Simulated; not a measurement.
Geometry optimisation, RKS PBE0-D4/def2-SVP.

Input file:

```yaml
crystal:
  periodic: [false, false, false]
  atoms:
    - { symbol: Sn, position_ang: [-1.142136, -0.22855, 0.63724] }
    - { symbol: H, position_ang: [1.579403, 0.130168, 1.690022] }
    - { symbol: C, position_ang: [2.179853, 0.191075, 0.763165] }
    - { symbol: H, position_ang: [1.851454, -0.571946, 0.040435] }
    - { symbol: H, position_ang: [2.08221, 1.193823, 0.323264] }
    - { symbol: H, position_ang: [3.230165, 0.006897, 1.032983] }
    - { symbol: C, position_ang: [-0.956502, 1.532783, -0.660928] }
    - { symbol: H, position_ang: [-1.91099, 1.662979, -1.200546] }
    - { symbol: H, position_ang: [-0.760524, 2.449605, -0.083045] }
    - { symbol: H, position_ang: [-0.163685, 1.378286, -1.407847] }
    - { symbol: Cl, position_ang: [-0.623849, -1.786421, -1.131745] }
basis:
  gaussian: { orbitals: def2-SVP }
hamiltonian:
  xc: pbe0
  dispersion: d4
relax:
  f_tol: 0.03
  max_steps: 50
```

Launched with:

```bash
$ dft run input.yaml --threads 2 --pin off --max-ram 3072MiB --backend cpu --events-out ev --progress --plain --runs-dir out
```

Task: Where does it end, and by what steps?

Result: The forces met the threshold. After 3 steps the energy has fallen by 0.002 eV; H5 moved furthest, 0.14 Å.

| step | energy less start (eV) | largest force component (eV/Å) | accepted |
| --- | --- | --- | --- |
| 0 | 0.0000 | 0.102 | yes |
| 1 | -0.0013 | 0.079 | yes |
| 2 | -0.0019 | 0.078 | yes |
| 3 | -0.0024 | 0.020 | yes |

```xyz
11
Properties=species:S:1:pos:R:3
Sn -1.129 -0.263 0.642
H 1.511 0.220 1.635
C 2.165 0.225 0.748
H 1.792 -0.474 -0.014
H 2.215 1.239 0.331
H 3.166 -0.096 1.067
C -0.941 1.507 -0.643
H -1.897 1.647 -1.177
H -0.736 2.418 -0.058
H -0.154 1.354 -1.395
Cl -0.626 -1.819 -1.133
```

The run took 9.6 s on 2 threads of Intel(R) Xeon(R) 6975P-C (Granite Rapids), on a shared host, peak memory 0.27 GiB.
